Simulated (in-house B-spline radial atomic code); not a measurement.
# Binding energies in Sg2+

NIST's tabulated ground configuration is [Rn] 5f14 6d3 7s1; each binding energy is the energy of the ion with one electron taken from that subshell, relaxed, less that of the parent. All numbers are computed (Dirac-Hartree-Fock, average of configuration; Fermi nucleus of rms radius 5.96664 fm) with an all-electron radial atomic-structure program (B-spline basis), not measured. Energies include first-order Breit, QED and recoil terms.

```
subshell  X-ray name  binding energy (eV)  -ε (eV)  relaxation (eV)
   2p1/2          L2              31812.1  32085.4             81.0
   2p3/2          L3                23943  24108.3             71.0
   3p1/2          M2               8277.5   8364.6             45.6
   3p3/2          M3               6385.5   6445.4             40.1
   4p1/2          N2               2245.3   2278.7             22.9
   4p3/2          N3               1714.5   1738.8             20.0
   4f5/2          N6                813.4    834.7             21.3
   4f7/2          N7                788.1    808.5             20.8
   5p1/2          O2                529.8    542.5             10.1
   5p3/2          O3                387.7    396.9              8.3
   6p1/2          P2                86.09    89.08             2.54
   6p3/2          P3                59.65    61.38             1.64
   5f5/2           -                56.24    61.30             5.26
   5f7/2           -                52.63    57.38             5.02
      7s           -                24.07    24.38             0.24
      6d           -                23.97    24.61             0.66
```

Relaxation = -ε minus the binding energy without Breit, QED and recoil terms.

Cost: 42 timed runs behind this needed 1.6 to 2.6 s of wall time each (median 1.9 s), on one thread (processor not recorded).
